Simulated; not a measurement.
A short molecular-dynamics run on `[CH3][Nb]([F])(=[S])[Cl]`.

```yaml
crystal:
  periodic: [false, false, false]
  atoms:
    - {symbol: C, position_ang: [-0.913600, -0.180697, 0.632074]}
    - {symbol: Nb, position_ang: [0.859560, 0.073956, -0.498328]}
    - {symbol: F, position_ang: [2.084451, -1.184228, 0.092077]}
    - {symbol: S, position_ang: [0.244014, -0.356972, -2.486965]}
    - {symbol: Cl, position_ang: [1.477886, 2.255448, -0.300025]}
    - {symbol: H, position_ang: [-1.293015, -1.201928, 0.535203]}
    - {symbol: H, position_ang: [-0.679544, 0.026557, 1.683344]}
    - {symbol: H, position_ang: [-1.687651, 0.510565, 0.286919]}
basis:
  gaussian: {orbitals: def2-SVP}
hamiltonian: {xc: {name: PBE}, dispersion: d4}
md: {timestep: 0.5 fs, n_steps: 30, ensemble: nvt_langevin, temperature: 300, initial_velocities: maxwell_boltzmann, friction: 0.01, seed: 159}
```

```sh
$ dft run in.yaml --threads 4 --pin off --events-out ev --progress --plain --max-ram 10444MiB
```

| step | time (fs) | potential energy (eV) | kinetic (eV) | T (K) | conserved (eV) |
| --- | --- | --- | --- | --- | --- |
| 0 | 0.0 | -28693.6018 | 0.2714 | 262 | – |
| 1 | 0.5 | -28693.5868 | 0.2724 | 263 | – |
| 2 | 1.0 | -28693.5677 | 0.2606 | 252 | – |
| 3 | 1.5 | -28693.5535 | 0.2379 | 230 | – |
| 4 | 2.0 | -28693.5489 | 0.2344 | 227 | – |
| 5 | 2.5 | -28693.5526 | 0.2256 | 218 | – |
| 6 | 3.0 | -28693.5632 | 0.2622 | 254 | – |
| 7 | 3.5 | -28693.5758 | 0.2517 | 243 | – |
| 8 | 4.0 | -28693.5843 | 0.2571 | 249 | – |
| 9 | 4.5 | -28693.5851 | 0.2468 | 239 | – |
| 10 | 5.0 | -28693.5783 | 0.2401 | 232 | – |
| 11 | 5.5 | -28693.5666 | 0.2270 | 219 | – |
| 12 | 6.0 | -28693.5530 | 0.2144 | 207 | – |
| 13 | 6.5 | -28693.5407 | 0.1965 | 190 | – |
| 14 | 7.0 | -28693.5326 | 0.1823 | 176 | – |
| 15 | 7.5 | -28693.5305 | 0.1727 | 167 | – |
| 16 | 8.0 | -28693.5354 | 0.1711 | 166 | – |
| 17 | 8.5 | -28693.5452 | 0.1776 | 172 | – |
| 18 | 9.0 | -28693.5573 | 0.2036 | 197 | – |
| 19 | 9.5 | -28693.5689 | 0.2160 | 209 | – |
| 20 | 10.0 | -28693.5777 | 0.2235 | 216 | – |
| 21 | 10.5 | -28693.5819 | 0.2285 | 221 | – |
| 22 | 11.0 | -28693.5808 | 0.2202 | 213 | – |
| 23 | 11.5 | -28693.5753 | 0.2233 | 216 | – |
| 24 | 12.0 | -28693.5663 | 0.2193 | 212 | – |
| 25 | 12.5 | -28693.5560 | 0.1972 | 191 | – |
| 26 | 13.0 | -28693.5471 | 0.1873 | 181 | – |
| 27 | 13.5 | -28693.5416 | 0.1833 | 177 | – |
| 28 | 14.0 | -28693.5407 | 0.1867 | 181 | – |
| 29 | 14.5 | -28693.5430 | 0.1959 | 189 | – |
| 30 | 15.0 | -28693.5461 | 0.2041 | 197 | – |

Velocities are drawn at the set temperature; a run this short doesn't reach equilibrium.

Frames (Å, forces in eV/Å):

```xyz
8
time=0.0 fs
C    -0.914   -0.181    0.632    0.319    0.053   -0.190
Nb    0.860    0.074   -0.498   -0.011    0.176    0.490
F     2.084   -1.184    0.092    0.320   -0.363    0.138
S     0.244   -0.357   -2.487   -0.226   -0.162   -0.733
Cl    1.478    2.255   -0.300    0.097    0.382    0.012
H    -1.293   -1.202    0.535   -0.208   -0.525   -0.052
H    -0.680    0.027    1.683    0.120    0.098    0.517
H    -1.688    0.511    0.287   -0.412    0.342   -0.180
8
time=0.5 fs
C    -0.913   -0.185    0.631    0.538    0.472   -0.141
Nb    0.860    0.075   -0.498   -0.010    0.114    0.453
F     2.085   -1.185    0.090    0.301   -0.342    0.133
S     0.242   -0.358   -2.486   -0.215   -0.150   -0.708
Cl    1.478    2.255   -0.300    0.103    0.413    0.015
H    -1.291   -1.190    0.522   -0.356   -1.055   -0.069
H    -0.677    0.020    1.682    0.109    0.079    0.530
H    -1.692    0.498    0.290   -0.470    0.469   -0.212
8
time=1.0 fs
C    -0.913   -0.190    0.630    0.704    0.868   -0.087
Nb    0.860    0.077   -0.498   -0.013    0.048    0.420
F     2.086   -1.185    0.089    0.282   -0.320    0.128
S     0.240   -0.359   -2.486   -0.204   -0.138   -0.684
Cl    1.479    2.254   -0.299    0.110    0.446    0.018
H    -1.291   -1.180    0.509   -0.480   -1.522   -0.091
H    -0.675    0.013    1.681    0.089    0.057    0.518
H    -1.697    0.486    0.293   -0.487    0.560   -0.221
8
time=1.5 fs
C    -0.912   -0.194    0.628    0.767    1.137   -0.041
Nb    0.860    0.078   -0.497   -0.017   -0.023    0.383
F     2.087   -1.185    0.087    0.263   -0.296    0.122
S     0.238   -0.360   -2.485   -0.192   -0.124   -0.656
Cl    1.480    2.253   -0.299    0.117    0.480    0.020
H    -1.292   -1.175    0.496   -0.544   -1.811   -0.104
H    -0.674    0.005    1.681    0.067    0.033    0.487
H    -1.704    0.475    0.296   -0.460    0.605   -0.210
8
time=2.0 fs
C    -0.912   -0.198    0.627    0.711    1.274    0.000
Nb    0.860    0.080   -0.497   -0.018   -0.101    0.346
F     2.088   -1.186    0.085    0.241   -0.269    0.115
S     0.236   -0.362   -2.485   -0.179   -0.110   -0.628
Cl    1.480    2.252   -0.298    0.125    0.516    0.023
H    -1.294   -1.174    0.484   -0.539   -1.906   -0.099
H    -0.672   -0.003    1.682    0.035    0.004    0.417
H    -1.712    0.466    0.297   -0.376    0.592   -0.174
8
time=2.5 fs
C    -0.911   -0.202    0.625    0.569    1.277    0.040
Nb    0.860    0.081   -0.497   -0.018   -0.181    0.309
F     2.089   -1.186    0.084    0.217   -0.240    0.107
S     0.234   -0.363   -2.484   -0.166   -0.096   -0.600
Cl    1.481    2.252   -0.298    0.134    0.551    0.026
H    -1.298   -1.177    0.472   -0.471   -1.828   -0.071
H    -0.671   -0.010    1.684   -0.005   -0.032    0.311
H    -1.721    0.458    0.298   -0.260    0.549   -0.124
8
time=3.0 fs
C    -0.910   -0.205    0.623    0.341    1.124    0.040
Nb    0.860    0.083   -0.496   -0.019   -0.266    0.273
F     2.090   -1.187    0.082    0.189   -0.207    0.098
S     0.231   -0.364   -2.484   -0.151   -0.080   -0.567
Cl    1.481    2.251   -0.297    0.141    0.583    0.029
H    -1.303   -1.184    0.458   -0.335   -1.569   -0.014
H    -0.670   -0.018    1.687   -0.047   -0.065    0.205
H    -1.732    0.451    0.299   -0.120    0.480   -0.063
8
time=3.5 fs
C    -0.910   -0.208    0.622    0.053    0.838   -0.007
Nb    0.861    0.084   -0.496   -0.027   -0.351    0.237
F     2.091   -1.188    0.081    0.163   -0.174    0.088
S     0.229   -0.365   -2.483   -0.134   -0.063   -0.533
Cl    1.482    2.251   -0.297    0.149    0.615    0.031
H    -1.308   -1.196    0.445   -0.147   -1.167    0.068
H    -0.669   -0.027    1.690   -0.085   -0.092    0.114
H    -1.742    0.445    0.299    0.028    0.395    0.003
8
time=4.0 fs
C    -0.910   -0.211    0.620   -0.251    0.482   -0.084
Nb    0.861    0.085   -0.495   -0.040   -0.434    0.196
F     2.092   -1.189    0.080    0.141   -0.146    0.081
S     0.227   -0.366   -2.483   -0.117   -0.045   -0.496
Cl    1.483    2.250   -0.297    0.157    0.645    0.034
H    -1.313   -1.211    0.432    0.059   -0.697    0.162
H    -0.670   -0.036    1.692   -0.117   -0.110    0.042
H    -1.752    0.439    0.298    0.167    0.306    0.065
8
time=4.5 fs
C    -0.910   -0.213    0.619   -0.539    0.136   -0.175
Nb    0.861    0.087   -0.494   -0.050   -0.519    0.155
F     2.092   -1.190    0.079    0.118   -0.116    0.073
S     0.225   -0.367   -2.483   -0.099   -0.027   -0.456
Cl    1.483    2.250   -0.296    0.164    0.674    0.036
H    -1.317   -1.227    0.419    0.252   -0.237    0.259
H    -0.670   -0.045    1.694   -0.147   -0.124   -0.021
H    -1.760    0.435    0.296    0.301    0.212    0.128
8
time=5.0 fs
C    -0.910   -0.216    0.618   -0.770   -0.181   -0.234
Nb    0.862    0.088   -0.494   -0.061   -0.603    0.115
F     2.093   -1.191    0.078    0.094   -0.085    0.065
S     0.223   -0.369   -2.482   -0.081   -0.008   -0.416
Cl    1.484    2.249   -0.296    0.170    0.701    0.039
H    -1.319   -1.243    0.407    0.419    0.177    0.350
H    -0.671   -0.054    1.697   -0.178   -0.136   -0.098
H    -1.768    0.430    0.295    0.407    0.135    0.180
8
time=5.5 fs
C    -0.911   -0.219    0.616   -0.922   -0.462   -0.247
Nb    0.862    0.089   -0.493   -0.073   -0.685    0.077
F     2.094   -1.192    0.077    0.070   -0.055    0.056
S     0.221   -0.370   -2.482   -0.062    0.010   -0.374
Cl    1.485    2.249   -0.296    0.176    0.726    0.041
H    -1.321   -1.259    0.396    0.553    0.524    0.427
H    -0.672   -0.063    1.700   -0.208   -0.149   -0.193
H    -1.774    0.425    0.293    0.465    0.090    0.212
8
time=6.0 fs
C    -0.911   -0.222    0.615   -1.025   -0.688   -0.250
Nb    0.863    0.090   -0.492   -0.084   -0.765    0.038
F     2.095   -1.193    0.076    0.046   -0.023    0.047
S     0.219   -0.371   -2.482   -0.042    0.030   -0.328
Cl    1.486    2.249   -0.295    0.180    0.745    0.043
H    -1.322   -1.273    0.387    0.656    0.794    0.487
H    -0.675   -0.072    1.702   -0.229   -0.155   -0.270
H    -1.778    0.420    0.292    0.499    0.062    0.233
8
time=6.5 fs
C    -0.912   -0.226    0.613   -1.107   -0.840   -0.255
Nb    0.863    0.092   -0.492   -0.099   -0.839   -0.008
F     2.096   -1.194    0.076    0.024    0.006    0.039
S     0.217   -0.373   -2.482   -0.020    0.050   -0.277
Cl    1.486    2.249   -0.294    0.182    0.760    0.045
H    -1.323   -1.284    0.379    0.726    0.983    0.526
H    -0.678   -0.081    1.704   -0.239   -0.155   -0.320
H    -1.781    0.415    0.290    0.533    0.034    0.250
8
time=7.0 fs
C    -0.912   -0.229    0.612   -1.161   -0.921   -0.278
Nb    0.864    0.093   -0.491   -0.120   -0.905   -0.054
F     2.097   -1.195    0.075    0.007    0.030    0.033
S     0.215   -0.374   -2.482    0.002    0.070   -0.226
Cl    1.487    2.250   -0.294    0.184    0.773    0.046
H    -1.323   -1.293    0.373    0.760    1.097    0.544
H    -0.682   -0.091    1.704   -0.240   -0.146   -0.333
H    -1.784    0.411    0.289    0.568    0.002    0.267
8
time=7.5 fs
C    -0.914   -0.233    0.610   -1.181   -0.947   -0.330
Nb    0.865    0.094   -0.490   -0.147   -0.968   -0.095
F     2.097   -1.196    0.074   -0.007    0.051    0.029
S     0.213   -0.376   -2.482    0.023    0.088   -0.178
Cl    1.488    2.250   -0.294    0.187    0.788    0.048
H    -1.321   -1.299    0.369    0.762    1.138    0.541
H    -0.686   -0.100    1.702   -0.226   -0.127   -0.290
H    -1.787    0.408    0.288    0.589   -0.023    0.275
8
time=8.0 fs
C    -0.915   -0.237    0.609   -1.143   -0.923   -0.375
Nb    0.865    0.095   -0.490   -0.177   -1.028   -0.126
F     2.097   -1.197    0.073   -0.020    0.070    0.025
S     0.211   -0.377   -2.482    0.041    0.105   -0.137
Cl    1.489    2.250   -0.294    0.190    0.804    0.050
H    -1.318   -1.302    0.367    0.733    1.100    0.517
H    -0.693   -0.110    1.700   -0.198   -0.105   -0.217
H    -1.788    0.404    0.289    0.575   -0.023    0.263
8
time=8.5 fs
C    -0.917   -0.241    0.608   -1.052   -0.850   -0.397
Nb    0.866    0.096   -0.489   -0.207   -1.080   -0.146
F     2.098   -1.198    0.072   -0.033    0.089    0.020
S     0.210   -0.378   -2.481    0.057    0.119   -0.103
Cl    1.490    2.250   -0.294    0.191    0.817    0.051
H    -1.313   -1.302    0.365    0.675    0.991    0.474
H    -0.699   -0.121    1.698   -0.167   -0.079   -0.142
H    -1.789    0.401    0.291    0.535   -0.006    0.242
8
time=9.0 fs
C    -0.920   -0.245    0.607   -0.913   -0.737   -0.374
Nb    0.867    0.097   -0.488   -0.238   -1.132   -0.165
F     2.098   -1.199    0.072   -0.046    0.107    0.016
S     0.208   -0.380   -2.481    0.073    0.133   -0.067
Cl    1.491    2.250   -0.294    0.193    0.829    0.052
H    -1.307   -1.301    0.365    0.592    0.823    0.408
H    -0.706   -0.132    1.696   -0.137   -0.048   -0.084
H    -1.789    0.397    0.294    0.475    0.025    0.213
8
time=9.5 fs
C    -0.923   -0.250    0.605   -0.735   -0.587   -0.309
Nb    0.867    0.098   -0.488   -0.272   -1.186   -0.188
F     2.098   -1.199    0.071   -0.057    0.123    0.012
S     0.206   -0.381   -2.481    0.091    0.149   -0.026
Cl    1.491    2.250   -0.294    0.195    0.843    0.054
H    -1.301   -1.299    0.367    0.492    0.601    0.324
H    -0.714   -0.144    1.695   -0.105   -0.017   -0.039
H    -1.789    0.392    0.297    0.392    0.074    0.172
8
time=10.0 fs
C    -0.925   -0.255    0.604   -0.522   -0.399   -0.215
Nb    0.867    0.099   -0.487   -0.307   -1.240   -0.214
F     2.097   -1.200    0.070   -0.068    0.140    0.008
S     0.204   -0.383   -2.481    0.109    0.164    0.017
Cl    1.492    2.250   -0.294    0.197    0.857    0.055
H    -1.295   -1.296    0.370    0.376    0.325    0.225
H    -0.722   -0.156    1.694   -0.074    0.013   -0.002
H    -1.788    0.386    0.300    0.289    0.139    0.125
8
time=10.5 fs
C    -0.928   -0.260    0.603   -0.278   -0.176   -0.098
Nb    0.867    0.100   -0.487   -0.341   -1.294   -0.236
F     2.097   -1.201    0.069   -0.080    0.158    0.004
S     0.202   -0.384   -2.480    0.126    0.180    0.059
Cl    1.493    2.250   -0.294    0.198    0.868    0.056
H    -1.287   -1.292    0.373    0.247    0.009    0.116
H    -0.729   -0.167    1.693   -0.047    0.045    0.021
H    -1.787    0.380    0.303    0.175    0.210    0.077
8
time=11.0 fs
C    -0.931   -0.265    0.602   -0.049    0.086    0.008
Nb    0.868    0.101   -0.486   -0.376   -1.340   -0.256
F     2.097   -1.202    0.068   -0.091    0.174    0.000
S     0.201   -0.385   -2.480    0.143    0.194    0.099
Cl    1.494    2.251   -0.294    0.197    0.875    0.057
H    -1.279   -1.290    0.377    0.111   -0.322    0.007
H    -0.735   -0.178    1.692   -0.022    0.075    0.048
H    -1.787    0.375    0.306    0.086    0.257    0.037
8
time=11.5 fs
C    -0.934   -0.271    0.600    0.150    0.361    0.106
Nb    0.868    0.101   -0.486   -0.406   -1.381   -0.277
F     2.096   -1.203    0.068   -0.102    0.189   -0.005
S     0.199   -0.387   -2.481    0.161    0.208    0.138
Cl    1.495    2.251   -0.294    0.197    0.880    0.058
H    -1.270   -1.288    0.378   -0.021   -0.642   -0.098
H    -0.743   -0.189    1.691    0.009    0.098    0.080
H    -1.787    0.370    0.309    0.013    0.285   -0.002
8
time=12.0 fs
C    -0.936   -0.276    0.598    0.325    0.635    0.219
Nb    0.868    0.102   -0.485   -0.432   -1.421   -0.299
F     2.096   -1.204    0.067   -0.112    0.204   -0.009
S     0.197   -0.388   -2.481    0.178    0.222    0.177
Cl    1.497    2.251   -0.294    0.196    0.886    0.059
H    -1.261   -1.287    0.379   -0.147   -0.942   -0.200
H    -0.751   -0.200    1.690    0.041    0.118    0.095
H    -1.786    0.368    0.313   -0.049    0.298   -0.042
8
time=12.5 fs
C    -0.939   -0.281    0.597    0.461    0.896    0.352
Nb    0.868    0.103   -0.485   -0.462   -1.450   -0.317
F     2.096   -1.205    0.066   -0.115    0.212   -0.010
S     0.195   -0.389   -2.481    0.193    0.235    0.210
Cl    1.498    2.251   -0.294    0.196    0.889    0.059
H    -1.252   -1.288    0.380   -0.259   -1.198   -0.294
H    -0.760   -0.211    1.691    0.068    0.135    0.073
H    -1.787    0.366    0.317   -0.081    0.281   -0.073
8
time=13.0 fs
C    -0.941   -0.286    0.596    0.541    1.094    0.458
Nb    0.869    0.103   -0.484   -0.495   -1.471   -0.335
F     2.095   -1.205    0.065   -0.113    0.213   -0.008
S     0.193   -0.390   -2.480    0.206    0.247    0.240
Cl    1.499    2.251   -0.294    0.196    0.892    0.059
H    -1.243   -1.291    0.380   -0.344   -1.359   -0.368
H    -0.768   -0.221    1.692    0.096    0.148    0.051
H    -1.787    0.366    0.322   -0.087    0.235   -0.098
8
time=13.5 fs
C    -0.943   -0.291    0.594    0.541    1.202    0.495
Nb    0.869    0.104   -0.484   -0.530   -1.488   -0.356
F     2.094   -1.206    0.064   -0.106    0.211   -0.005
S     0.192   -0.391   -2.480    0.220    0.259    0.268
Cl    1.500    2.251   -0.294    0.196    0.897    0.060
H    -1.234   -1.297    0.379   -0.393   -1.397   -0.414
H    -0.777   -0.231    1.692    0.127    0.162    0.064
H    -1.789    0.368    0.326   -0.055    0.155   -0.111
8
time=14.0 fs
C    -0.944   -0.295    0.593    0.481    1.184    0.501
Nb    0.869    0.105   -0.483   -0.568   -1.507   -0.376
F     2.093   -1.206    0.064   -0.097    0.207    0.000
S     0.191   -0.393   -2.480    0.232    0.271    0.294
Cl    1.501    2.252   -0.294    0.198    0.903    0.061
H    -1.226   -1.307    0.377   -0.399   -1.288   -0.427
H    -0.786   -0.241    1.692    0.154    0.174    0.065
H    -1.791    0.370    0.330   -0.002    0.056   -0.117
8
time=14.5 fs
C    -0.946   -0.298    0.591    0.382    1.041    0.491
Nb    0.870    0.106   -0.483   -0.603   -1.524   -0.393
F     2.092   -1.207    0.063   -0.088    0.204    0.004
S     0.190   -0.394   -2.480    0.244    0.283    0.317
Cl    1.502    2.252   -0.294    0.199    0.906    0.061
H    -1.218   -1.319    0.373   -0.371   -1.040   -0.408
H    -0.795   -0.251    1.692    0.178    0.183    0.050
H    -1.793    0.372    0.333    0.058   -0.052   -0.122
8
time=15.0 fs
C    -0.947   -0.302    0.590    0.235    0.777    0.433
Nb    0.870    0.107   -0.482   -0.632   -1.538   -0.410
F     2.091   -1.207    0.062   -0.082    0.204    0.007
S     0.189   -0.395   -2.480    0.256    0.295    0.339
Cl    1.503    2.253   -0.294    0.198    0.902    0.061
H    -1.211   -1.335    0.369   -0.311   -0.658   -0.356
H    -0.803   -0.261    1.692    0.203    0.189    0.051
H    -1.797    0.375    0.337    0.132   -0.171   -0.125
```

It took 42 s on 4 threads of an Arm Neoverse V1 on a shared host, with 0.16 GiB of host memory at the peak.
